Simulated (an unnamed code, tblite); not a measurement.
Removing and adding an electron: AlCl2(SMe) (CH₃AlCl₂S). Total charge 0; singlet. Geometry: r2SCAN-D4/def2-SVP. The unnamed code, gas phase; energy differences of separate SCF runs; the oxidised species was run as a doublet alone; the reduced species was run as a doublet alone.

Cartesian coordinates in Å:
```
Al 0.7697 -1.4007 0.5330
Cl 2.3174 -0.7649 -0.7350
Cl 0.9769 -3.1839 1.6036
S -1.0348 -0.2434 0.7646
C -0.7833 1.1806 -0.3752
H 0.2246 1.1905 -0.8106
H -0.9418 2.1034 0.1988
H -1.5288 1.1186 -1.1793
```

The xTB rows come from tblite. HOMO above LUMO, or a gap near zero within one spin, warns that the state may not be the lowest or that an electron is smeared out.

```csv
level,−HOMO (eV),vertical IE (eV),−LUMO (eV),vertical EA (eV),HOMO–LUMO gap (eV),IE − EA (eV),remarks
GFN1-xTB,11.83,14.82,7.51,4.89,4.32,9.92,–
GFN2-xTB,10.77,13.76,7.38,4.92,3.39,8.85,–
PBE-D4/def2-TZVP,6.41,9.49,1.79,–,4.62,–,gap within one spin near zero (+1 doublet)
PBE-D4/def2-TZVPD,6.46,–,1.97,0.13,4.49,–,HOMO above zero (-1 doublet)
r2SCAN-D4/def2-TZVP,6.68,9.59,1.38,–,5.29,–,–
r2SCAN-D4/def2-TZVPD,6.70,–,1.52,-0.07,5.18,–,HOMO above zero (-1 doublet)
PBE0-D4/def2-TZVP,7.60,9.67,0.95,–,6.65,–,–
PBE0-D4/def2-TZVPD,7.63,–,1.19,-0.02,6.44,–,HOMO above zero (-1 doublet)
```

   A HOMO above zero means that the electron is unbound at that level or that self-interaction error raises the level; the energy of removing that electron tells which. Raw xTB energy differences between charge states are shifted by several eV; the methods need an empirical correction for them. A negative affinity means that the extra electron isn't bound; its size then hangs on the basis.

Run times (inputs of 8 atoms), wall time on Arm Neoverse V2: r2SCAN-D4/def2-TZVPD single point in the unnamed code (2 runs), 6 to 15 s each on 4 threads. Each time covers all that its run computed. The hosts were shared with other jobs. The unnamed code was a development build.
